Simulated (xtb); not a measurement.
C2H4I, charge +1, singlet, geometry from GFN2-xTB (a state made from the parent by changing its charge); GFN2-xTB in xtb.

xtb was given this input:
```
$ xtb mol.xyz --gfn 2 --chrg 1 --acc 0.0001 --json

# file mol.xyz
7

C     -2.42900369     0.24866620     0.38758875
C     -1.14988099     0.83954199     0.18224181
I      0.58482485    -0.16816691    -0.09313251
H     -2.87247593     0.65057255     1.31520697
H     -3.13960746     0.64769703    -0.35705114
H     -2.44692986    -0.83977085     0.39232395
H     -1.06339554     1.92509834     0.16655971
```

Problem. What does xtb print? Leave out banner, timings and long lists.

Solution. 
```
   ID    Z sym.   atoms
    1    6 C      1, 2
    2   53 I      3
    3    1 H      4-7

           -------------------------------------------------
          |                Calculation Setup                |
           -------------------------------------------------

           -------------------------------------------------
          |                 G F N 2 - x T B                 |
           -------------------------------------------------

          ...................................................
          :                      SETUP                      :
          :.................................................:
          :  # basis functions                  22          :
          :  # atomic orbitals                  21          :
          :  # shells                           11          :
          :  # electrons                        18          :
          :  max. iterations                   250          :
          :  Hamiltonian                  GFN2-xTB          :
          :  restarted?                      false          :
          :  GBSA solvation                  false          :
          :  PC potential                    false          :
          :  electronic temp.          300.0000000     K    :
          :  accuracy                    0.0001000          :
          :  -> integral cutoff          0.6500000E+02      :
          :  -> integral neglect         0.1000000E-11      :
          :  -> SCF convergence          0.1000000E-09 Eh   :
          :  -> wf. convergence          0.1000000E-07 e    :
          :  Broyden damping             0.4000000          :
          :  net charge                          1          :
          :  unpaired electrons                  0          :
          ...................................................

 iter      E             dE          RMSdq      gap      omega  full diag
   1     -9.5559617 -0.955596E+01  0.676E+00    3.51       0.0  T
   2     -9.3769683  0.178993E+00  0.115E+01    0.87       1.0  T
   3     -9.6969100 -0.319942E+00  0.361E+00    1.76       1.0  T
   4     -9.7001465 -0.323652E-02  0.155E+00    1.95       1.0  T
   5     -9.7039493 -0.380280E-02  0.596E-01    1.77       1.0  T
   6     -9.7041010 -0.151715E-03  0.382E-01    1.81       1.0  T
   7     -9.7041634 -0.623336E-04  0.909E-02    1.83       1.0  T
   8     -9.7041683 -0.492638E-05  0.507E-02    1.81       1.0  T
   9     -9.7041716 -0.330656E-05  0.198E-02    1.82       1.9  T
  10     -9.7041719 -0.267993E-06  0.857E-03    1.82       4.4  T
  11     -9.7041719 -0.613782E-07  0.133E-03    1.82      28.4  T
  12     -9.7041719 -0.103259E-08  0.823E-04    1.82      45.9  T
  13     -9.7041719 -0.802427E-09  0.158E-04    1.82     238.6  T
  14     -9.7041719 -0.901323E-11  0.748E-05    1.82     505.3  T
  15     -9.7041719 -0.564526E-11  0.242E-05    1.82    1564.5  T
  16     -9.7041719 -0.103562E-11  0.484E-06    1.82    7815.9  T
  17     -9.7041719 -0.195399E-13  0.689E-07    1.82   54861.1  T
  18     -9.7041719 -0.532907E-14  0.208E-07    1.82  100000.0  T
  19     -9.7041719 -0.710543E-14  0.301E-08    1.82  100000.0  T
  20     -9.7041719  0.532907E-14  0.340E-09    1.82  100000.0  T

   *** convergence criteria satisfied after 20 iterations ***

         :::::::::::::::::::::::::::::::::::::::::::::::::::::
         ::                     SUMMARY                     ::
         :::::::::::::::::::::::::::::::::::::::::::::::::::::
         :: total energy              -9.597590138708 Eh    ::
         :: gradient norm              0.000069049556 Eh/a0 ::
         :: HOMO-LUMO gap              1.819692499422 eV    ::
         ::.................................................::
         :: SCC energy                -9.704171553676 Eh    ::
         :: -> isotropic ES            0.112795180380 Eh    ::
         :: -> anisotropic ES         -0.013844397341 Eh    ::
         :: -> anisotropic XC          0.007400102238 Eh    ::
[...]
         1        2.0000           -0.9841660             -26.7805
         2        2.0000           -0.8806007             -23.9624
         3        2.0000           -0.8121357             -22.0993
         4        2.0000           -0.7665259             -20.8582
         5        2.0000           -0.7394926             -20.1226
         6        2.0000           -0.7394329             -20.1210
         7        2.0000           -0.6880932             -18.7240
         8        2.0000           -0.6713578             -18.2686
         9        2.0000           -0.6459395             -17.5769 (HOMO)
        10                         -0.5790671             -15.7572 (LUMO)
        11                         -0.4484697             -12.2035
        12                         -0.2448059              -6.6615
        13                         -0.2441792              -6.6445
        14                         -0.2174275              -5.9165
        15                         -0.1996372              -5.4324
        16                         -0.1001316              -2.7247
        17                         -0.0519046              -1.4124
        18                         -0.0501559              -1.3648
        19                          0.0609784               1.6593
        20                          0.0780577               2.1241
        21                          0.2677399               7.2856
      -------------------------------------------------------------
                  HL-Gap            0.0668725 Eh            1.8197 eV
             Fermi-level           -0.6125033 Eh          -16.6671 eV

     #   Z          covCN         q      C6AA      α(0)
     1   6 C        3.855    -0.145    23.249     6.858
     2   6 C        2.867     0.103    25.725     8.314
     3  53 I        1.076     0.272   352.626    32.416
     4   1 H        0.923     0.218     1.012     1.573
     5   1 H        0.923     0.218     1.012     1.573
     6   1 H        0.925     0.156     1.354     1.820
     7   1 H        0.933     0.178     1.215     1.724

 Mol. C6AA /au·bohr⁶  :       1081.297565
 Mol. C8AA /au·bohr⁸  :      61327.584974
 Mol. α(0) /au        :         54.278256

Wiberg/Mayer (AO) data.
largest (>0.10) Wiberg bond orders for each atom

 ---------------------------------------------------------------------------
     #   Z sym  total        # sym  WBO       # sym  WBO       # sym  WBO
 ---------------------------------------------------------------------------
     1   6 C    3.966 --     2 C    1.293     6 H    0.955     5 H    0.816
                             4 H    0.816
     2   6 C    3.876 --     3 I    1.523     1 C    1.293     7 H    0.931
     3  53 I    1.743 --     2 C    1.523
     4   1 H    0.952 --     1 C    0.816
     5   1 H    0.952 --     1 C    0.816
     6   1 H    0.976 --     1 C    0.955
     7   1 H    0.968 --     2 C    0.931
 ---------------------------------------------------------------------------

Topologies differ in total number of bonds
Writing topology from bond orders to xtbtopo.mol

molecular dipole:
                 x           y           z       tot (Debye)
 q only:       -2.811       0.944       0.447
   full:       -2.483       0.901       0.395       6.790
molecular quadrupole (traceless):
                xx          xy          yy          xz          yz          zz
 q only:       13.331      -5.003      -5.039      -3.535       0.793      -8.292
  q+dip:       12.951      -5.423      -4.273      -3.536       0.858      -8.678
   full:       13.068      -6.195      -5.443      -3.381       0.985      -7.625

           -------------------------------------------------
          | TOTAL ENERGY               -9.597590138708 Eh   |
          | GRADIENT NORM               0.000069049556 Eh/α |
          | HOMO-LUMO GAP               1.819692499422 eV   |
           -------------------------------------------------

normal termination of xtb
```
